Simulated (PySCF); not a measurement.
**Isomerisation enthalpies of C6H7N**

**Experimental background.**

CRC Handbook of Chemistry and Physics lists, for the gas at 298.15 K: enthalpy of formation of `Cc1ccccn1` (2-methylpyridine) 99.2 kJ/mol; enthalpy of formation of `Cc1ccncc1` (4-methylpyridine) 103.8 kJ/mol; enthalpy of formation of `Cc1cccnc1` 106.4 kJ/mol.

The runs below try to reproduce these values; the comparison stands at the end.

Differences of these values give the isomerisation enthalpies. Geometries: PBE0-D3(BJ)/def2-TZVP; runs in PySCF, gas phase, with a dispersion term only where the level names one. Total electronic energies (Eh):

```
   SMILES  PBE0-D3(BJ)/def2-TZVP  B97-2/pcSseg-2  KT3/pcSseg-2  PBE0/pcSseg-2
Cc1ccccn1             -287.37198      -287.60121    -292.37540     -287.36140
Cc1ccncc1             -287.37070      -287.59982    -292.37414     -287.35997
Cc1cccnc1             -287.36964      -287.59879    -292.37311     -287.35893
```

Geometry of `Cc1ccccn1` (Å):
```
atom  x, y, z in Å
C1     2.1975   -0.2741   -0.0706
C2     0.7054   -0.1721   -0.0153
C3     0.0704    1.0693    0.0189
C4    -1.3101    1.1206    0.0539
C5    -2.0238   -0.0680    0.0556
C6    -1.3084   -1.2529    0.0228
N7     0.0190   -1.3136   -0.0117
H8     2.5706    0.0468   -1.0475
H9     2.6677    0.3625    0.6824
H10    2.5018   -1.3069    0.0910
H11    0.6603    1.9790    0.0183
H12   -1.8239    2.0749    0.0815
H13   -3.1063   -0.0792    0.0839
H14   -1.8280   -2.2075    0.0256
```

Geometry of `Cc1ccncc1` (Å):
```
atom  x, y, z in Å
C1     1.9905   -0.2562   -0.0634
C2     0.5090   -0.0606   -0.0053
C3    -0.0708    1.1929   -0.1539
C4    -1.4517    1.3146   -0.1138
N5    -2.2797    0.2919    0.0620
C6    -1.7239   -0.9070    0.2066
C7    -0.3577   -1.1324    0.1820
H8     2.2886   -0.6340   -1.0459
H9     2.5227    0.6804    0.1074
H10    2.3229   -0.9843    0.6788
H11    0.5466    2.0729   -0.2977
H12   -1.9143    2.2915   -0.2278
H13   -2.4095   -1.7373    0.3537
H14    0.0278   -2.1380    0.3108
```

Geometry of `Cc1cccnc1` (Å):
```
atom  x, y, z in Å
C1    -2.071    0.188   -0.046
C2    -0.589   -0.021   -0.038
C3     0.303    1.018    0.201
C4     1.662    0.759    0.218
C5     2.092   -0.540   -0.009
N6     1.262   -1.548   -0.246
C7    -0.038   -1.280   -0.257
H8    -2.583   -0.638   -0.541
H9    -2.338    1.112   -0.563
H10   -2.463    0.259    0.972
H11   -0.068    2.024    0.372
H12    2.380    1.550    0.400
H13    3.152   -0.779   -0.004
H14   -0.696   -2.123   -0.459
```

Zero-point and thermal terms are left out, so the computed numbers are electronic energies.

## Comparison

Relative to `Cc1ccccn1`, the lowest by measurement, in kJ/mol (measured: enthalpies at 298.15 K; computed: electronic energies):

| SMILES | measured | PBE0-D3(BJ)/def2-TZVP | B97-2/pcSseg-2 | KT3/pcSseg-2 | PBE0/pcSseg-2 |
| --- | --- | --- | --- | --- | --- |
| Cc1ccccn1 | 0.0 | 0.0 | 0.0 | 0.0 | 0.0 |
| Cc1ccncc1 | 4.6 | 3.4 | 3.6 | 3.3 | 3.8 |
| Cc1cccnc1 | 7.2 | 6.2 | 6.4 | 6.0 | 6.5 |

Measured values: 99.2 kJ/mol (298.15 K; CRC Handbook of Chemistry and Physics) for the first row; the others come from the same table. Mean unsigned miss over the other isomers: PBE0/pcSseg-2 0.8, B97-2/pcSseg-2 0.9, PBE0-D3(BJ)/def2-TZVP 1.1, KT3/pcSseg-2 1.2 kJ/mol. Where a level misses, the cause wasn't examined.

Wall time of the runs with 14 atoms in the input: B97-2/pcSseg-2 NMR shielding (3 runs), 38 to 72 s each; PBE0/pcSseg-2 NMR shielding (3 runs), 42 to 81 s each; KT3/pcSseg-2 NMR shielding (3 runs), 53 s to 1.8 min each; PBE0-D3(BJ)/def2-TZVP geometry optimisation (3 runs), 1.9 to 5 min each. They ran on one thread of various Arm Neoverse and Intel Xeon processors. This isn't a like-for-like benchmark. The hosts were shared, so the times are rough.
